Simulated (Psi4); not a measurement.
C4H7 (SMILES [CH]1CCC1), doublet, at a GFN2-xTB geometry.

The Psi4 input:
```
memory 2 GB

molecule mol {
0 2
  C     0.007887    1.067741    0.046646
  C    -0.007638   -1.033995   -0.045172
  C    -1.084676    0.068067    0.007510
  C     1.085566    0.052462   -0.002244
  H     0.015788    2.137369    0.093374
  H    -0.015994   -1.625766   -0.957510
  H    -0.008597   -1.703128    0.812083
  H    -1.733077    0.040505    0.890341
  H    -1.740431    0.117415   -0.868918
  H     1.741413    0.015522    0.874726
  H     1.734059    0.092432   -0.884534
}

set basis def2-svp
set reference uhf
set puream true

energy('mp2')
print_variables()
```

### Question
Predict the MP2 correlation energy from MP2/def2-SVP in Psi4.

### Answer
-0.5427 Eh

### Question
Estimate the nuclear repulsion energy that MP2/def2-SVP returns for this input.

### Answer
120.1116 Eh

### Question
Estimate the total energy that MP2/def2-SVP returns for this input.

### Answer
-155.8969 Eh

### Question
Give the number of basis functions at the level MP2/def2-SVP.

### Answer
91

### Question
Predict the SCF-reference <S^2> from MP2/def2-SVP.

### Answer
0.765

These values belong to the state on which the SCF converged, which isn't shown to be the lowest.
